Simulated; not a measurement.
Reaction (formal exchange of groups at the In–F bond): `C[CH2][InH][F]` + `C=C(F)Cl` → `C[CH2][InH2]` + `F/C=C(\F)Cl`

Gas-phase electronic energies from the program, PBE0-D4/def2-TZVP geometries. CCSD(T)/CBS adds triple-zeta CCSD(T) − MP2 to the extrapolated MP2 energy (def2 sets, frozen cores). DFT in def2-TZVPP. Elements past krypton have def2 core potentials. For In outer-core shells are correlated without core-valence functions, which leaves a few kJ/mol of doubt a bond. One conformer a species, not always the lowest.

`C[CH2][InH][F]`:

Z-matrix (Å, degrees):
```
C
C 1 1.522
H 1 1.091 2 111.8
H 1 1.095 2 110.9 3 120.5
H 1 1.092 2 111.8 3 -119.6
In 2 2.144 1 112.9 3 55.0
H 2 1.093 1 111.9 3 177.4
H 2 1.095 1 111.2 3 -64.2
F 6 1.975 2 107.4 1 -16.2
H 6 1.707 2 143.5 1 164.6
```

`C=C(F)Cl`:

Z-matrix (Å, degrees):
```
C
C 1 1.318
H 1 1.081 2 119.5
H 1 1.079 2 120.5 3 -180.0
F 2 1.324 1 122.7 3 -0.0
Cl 2 1.709 1 125.5 3 -180.0
```

`C[CH2][InH2]`:

```xyz
10

C    -0.083   -0.359    1.329
C     0.701   -0.042    0.063
In   -0.495    0.471   -1.668
H     0.579   -0.608    2.166
H    -0.758   -1.207    1.189
H    -0.700    0.485    1.648
H     1.333   -0.888   -0.229
H     1.392    0.792    0.227
H     0.255    0.856   -3.181
H    -2.224    0.500   -1.544
```

`F/C=C(\F)Cl`:

Cartesian coordinates in Å:
```
F 0.880 1.454 -0.645
C 0.599 0.187 -0.358
C -0.505 -0.133 0.299
F -1.379 0.770 0.702
Cl -0.916 -1.736 0.694
H 1.322 -0.541 -0.693
```

| level | ΔE (kJ/mol) |
| --- | --- |
| B97M-V | 187.4 |
| r2SCANh-D4 | 193.1 |
| PBE | 186.7 |
| r2SCANh | 193.2 |
| BHLYP | 192.2 |
| LC-ωPBE | 189.4 |
| MP2/def2-TZVPP | 203.8 |
| CCSD(T)/def2-TZVPP | 191.3 |

Problem. What does CCSD(T)/CBS give? (Estimate.)

Solution. Computed: +203.7 kJ/mol. The listed levels differ from it by -16.3, -10.6, -17.0, -10.5, -11.5, -14.3, 0.1, -12.4 kJ/mol.

Largest T1 diagnostic among the species: 0.014.

In def2-TZVPP, CCSD(T) changes the Hartree–Fock value by +3.4 kJ/mol (the triples alone add +0.7 kJ/mol) and MP2 changes it by +15.8 kJ/mol. From r2SCAN to r2SCAN0 (25 % exact exchange), in def2-TZVPP and without D4, ΔE moves by −3.8 kJ/mol.

CCSD(T)/CBS has its own doubt, a few kJ/mol and more with outer-core shells, so smaller differences from it don't rank the levels.

Wall-clock times of runs on species here (6 to 10 atoms): PBE0-D4/def2-TZVPP single point (4 runs), 1 to 3.2 s each on 2 to 4 threads; LC-wPBE/def2-TZVPP single point (2 runs), 2.3 to 2.8 s each on 4 threads; r2SCANh-D4/def2-TZVPP single point (4 runs), 1.6 to 5.5 s each on 2 to 4 threads; PBE0-D4/def2-TZVP relaxation (4 runs), 9.5 to 64 s each on 2 to 4 threads; CCSD(T)/def2-TZVPP single point (4 runs), 21 s to 5.8 min each on 2 to 4 threads; PBE0-D4/def2-TZVP vibrational analysis (4 runs), 32 s to 2.1 min each on 2 to 4 threads. The processor wasn't recorded. The program was a development build.
